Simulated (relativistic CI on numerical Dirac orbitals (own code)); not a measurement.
## Energy levels of Ts LXIII

Method of calculation: Dirac-Coulomb-Breit CI, orbitals from a KLI potential per configuration, model QED, unscaled Slater integrals (own radial code, finite nucleus).

Configuration list (outside the closed core [Ar] 3d10): 4s2 4p6 4d10 4f9, 4s2 4p6 4d9 4f10, 4s2 4p6 4d8 4f11, 4s2 4p6 4d10 4f8 5s, 4s2 4p5 4d10 4f10, 4s2 4p6 4d10 4f7 5s2, 4s2 4p6 4d10 4f8 5p, 4s2 4p6 4d9 4f8 5s2, 4s 4p6 4d10 4f10, 4p6 4d10 4f11, 4s 4p5 4d10 4f11, 4p6 4d10 4f9 5s2. Levels of other configurations are missing.

The lowest level is 4s2 4p6 4d10 4f9 4I°_15/2, with 39 % of that term; Hund's rules for 4s2 4p6 4d10 4f9 give 6H° with J = 15/2, of which the calculation keeps J, while another term leads.

| No. | Configuration | Term | J | E (eV) | % | Next component (%) | Lifetime (s) | jj configuration (%) |
| --- | --- | --- | --- | --- | --- | --- | --- | --- |
| 1 | 4s2 4p6 4d10 4f9 | 4I° | 15/2 | 0.0000 | 39 | 24 6H° |  | 4f7/2^3 (98) |
| 2 | 4s2 4p6 4d10 4f9 | 4F° | 9/2 | 5.6807 | 32 | 26 2G° |  | 4f7/2^3 (98) |
| 3 | 4s2 4p6 4d10 4f9 | 4G° | 11/2 | 8.3203 | 38 | 25 2H° | 2.31e+00 | 4f7/2^3 (97) |
| 4 | 4s2 4p6 4d10 4f9 | 2P° | 3/2 | 10.3827 | 28 | 24 2D° |  | 4f7/2^3 (98) |
| 5 | 4s2 4p6 4d10 4f9 | 2D° | 5/2 | 18.3764 | 29 | 23 2F° | 4.37e-02 | 4f7/2^3 (96) |
| 6 | 4s2 4p6 4d10 4f9 | 2F° | 7/2 | 22.5321 | 31 | 22 4D° | 1.06e-01 | 4f7/2^3 (93) |
| 7 | 4s2 4p6 4d10 4f9 | 6H° | 13/2 | 47.8615 | 47 | 35 4I° | 5.21e-07 | 4f5/2^5 4f7/2^4 (98) |
| 8 | 4s2 4p6 4d10 4f9 | 6H° | 15/2 | 48.7868 | 42 | 23 2L° | 6.63e-07 | 4f5/2^5 4f7/2^4 (97) |
| 9 | 4s2 4p6 4d10 4f9 | 6F° | 11/2 | 52.0536 | 36 | 32 4G° | 1.15e-06 | 4f5/2^5 4f7/2^4 (97) |
| 10 | 4s2 4p6 4d10 4f9 | 4F° | 7/2 | 52.6375 | 34 | 25 4G° | 5.31e-07 | 4f5/2^5 4f7/2^4 (98) |
| 11 | 4s2 4p6 4d10 4f9 | 6F° | 9/2 | 53.4632 | 24 | 23 4G° | 5.44e-07 | 4f5/2^5 4f7/2^4 (97) |
| 12 | 4s2 4p6 4d10 4f9 | 4K° | 17/2 | 53.7636 | 46 | 23 4L° | 2.86e-06 | 4f5/2^5 4f7/2^4 (100) |
| 13 | 4s2 4p6 4d10 4f9 | 4M° | 21/2 | 54.7107 | 49 | 41 2N° |  | 4f5/2^5 4f7/2^4 (99) |
| 14 | 4s2 4p6 4d10 4f9 | 4L° | 19/2 | 55.1070 | 47 | 30 2M° | 3.53e-02 | 4f5/2^5 4f7/2^4 (99) |
| 15 | 4s2 4p6 4d10 4f9 | 4D° | 1/2 | 55.7289 | 53 | 18 6F° | 5.93e-07 | 4f5/2^5 4f7/2^4 (99) |
| 16 | 4s2 4p6 4d10 4f9 | 4D° | 5/2 | 56.8502 | 44 | 21 6F° | 8.68e-07 | 4f5/2^5 4f7/2^4 (98) |
| 17 | 4s2 4p6 4d10 4f9 | 4H° | 13/2 | 59.0666 | 33 | 27 2I° | 2.64e-06 | 4f5/2^5 4f7/2^4 (99) |
| 18 | 4s2 4p6 4d10 4f9 | 2I° | 11/2 | 59.7204 | 26 | 25 4G° | 9.11e-07 | 4f5/2^5 4f7/2^4 (96) |
| 19 | 4s2 4p6 4d10 4f9 | 2H° | 9/2 | 60.2136 | 26 | 22 4F° | 8.47e-07 | 4f5/2^5 4f7/2^4 (97) |
| 20 | 4s2 4p6 4d10 4f9 | 4G° | 5/2 | 61.8948 | 26 | 18 2F° | 6.95e-07 | 4f5/2^5 4f7/2^4 (96) |
| 21 | 4s2 4p6 4d10 4f9 | 2K° | 15/2 | 61.9521 | 44 | 21 4I° | 7.65e-05 | 4f5/2^5 4f7/2^4 (99) |
| 22 | 4s2 4p6 4d10 4f9 | 4P° | 3/2 | 62.1062 | 30 | 23 4F° | 7.55e-07 | 4f5/2^5 4f7/2^4 (99) |
| 23 | 4s2 4p6 4d10 4f9 | 2H° | 9/2 | 63.3901 | 38 | 32 2G° | 1.03e-05 | 4f5/2^5 4f7/2^4 (99) |
| 24 | 4s2 4p6 4d10 4f9 | 2F° | 7/2 | 63.4238 | 38 | 14 4D° | 5.82e-06 | 4f5/2^5 4f7/2^4 (95) |
| 25 | 4s2 4p6 4d10 4f9 | 2D° | 3/2 | 64.6534 | 39 | 22 4F° | 7.67e-06 | 4f5/2^5 4f7/2^4 (98) |
| 26 | 4s2 4p6 4d10 4f9 | 2F° | 5/2 | 64.8042 | 34 | 22 2D° | 3.58e-06 | 4f5/2^5 4f7/2^4 (98) |
| 27 | 4s2 4p6 4d10 4f9 | 4G° | 7/2 | 66.4699 | 25 | 15 2F° | 1.07e-06 | 4f5/2^5 4f7/2^4 (96) |
| 28 | 4s2 4p6 4d10 4f9 | 2H° | 11/2 | 66.7415 | 40 | 16 4I° | 8.68e-06 | 4f5/2^5 4f7/2^4 (97) |
| 29 | 4s2 4p6 4d10 4f9 | 2I° | 13/2 | 67.5204 | 41 | 17 4H° | 2.47e-06 | 4f5/2^5 4f7/2^4 (98) |
| 30 | 4s2 4p6 4d10 4f9 | 2L° | 17/2 | 72.2750 | 45 | 25 4K° | 1.32e-04 | 4f5/2^5 4f7/2^4 (96) |

Energies count from the lowest computed level; ° marks odd parity; lifetimes are radiative, by E1, M1, E2, M2 decay to levels of this space only; some are left blank where a channel outside the calculation adds to the decay or the decay crosses a small, uncertain gap. Filled j subshells are mostly left out of the jj labels.

The mean weight of the leading LS term, summed over parents, in these 30 levels is 37 %, and that of the leading jj configuration (from the same eigenvectors) 98 %, so jj coupling describes them better and the LS labels are nominal.

At this charge energies of transitions that change n are usually good to better than 1 %, and those within a shell (Δn = 0) to a few per cent.

LS names give the leading component of a level, which can be under half, so a name can repeat, a term be missing and a line seem to break the LS rules.

Cost: the run behind this needed 15 s on one thread (processor not recorded).
